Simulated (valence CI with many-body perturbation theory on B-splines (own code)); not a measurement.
**Bk XVI in brief**

Calculated by relativistic CI+MBPT: four valence electrons over a frozen Dirac-Fock core [Xe] 4f14 5d10, radial functions for each j: 7 s, 7 p, 7 d, 7 f, 4 g, 2 h, with the one-electron correlation potential Σ1, the two-electron term Σ2, the three-electron term Σ3, Breit, model QED; selected CI, second order for the rest, scaled by the run's own slope (own B-spline code, finite nucleus).

No measured spectrum was set against this ion. As an estimate, terms of the open shell hold to a few per cent of their energy, and close levels can change places; configurations with another count of f electrons can be misplaced by thousands of cm⁻¹. Among the levels kept, up to 290 cm⁻¹ of a level comes from second order outside the variational space, and about a tenth of that is noise between levels of different J, which matters for small intervals.

Levels are named by their leading jj configuration (3d3/2^4 stands for four electrons in 3d with j = 3/2), which in mixed levels can hold well under half, so a name can repeat and another be missing.

Rates and lifetimes use the calculated energies. Strong lines usually hold to 10 to 20 %, long lifetimes can be off by a factor of two.

(1) What is the ground level?

(2) What is the ionisation energy?

(3) Where does the other parity begin?

(4) How well does LS coupling describe the low levels?

(5) Among levels below 473530 cm⁻¹, which E1 lines absorb most strongly from the ground level?

## Answers

(1) (6s^2 6p1/2^2) J=0, composition 69 % 6s2 6p2 3P + 28 % 6s2 6p2 1S.

(2) 275.98 eV; NIST lists 279 ± 14 eV (theoretical).

(3) At (5f5/2 6s 6p1/2^2) J=2, 241240 cm⁻¹.

(4) Among the lowest 20 levels the leading LS term, summed over configurations, holds 73 % on average. For single configurations the figures are 72 % in LS and 88 % in jj coupling. Terms mix most in the J = 4 level at 43855 cm⁻¹, where the leading one holds 39 %.

(5) to (6s 6p1/2^2 6p3/2) J=1 at 22.92 nm, f = 0.422; to (5f5/2 6s 6p1/2 6p3/2) J=1 at 23.19 nm, f = 0.410; to (5f5/2^2 6s 6p3/2) J=1 at 21.92 nm, f = 0.0321.

Run time: the run behind this needed 5.9 min (wall time) on one thread of Intel Xeon at 2.3 GHz. The host was shared with other jobs, which can slow a run.
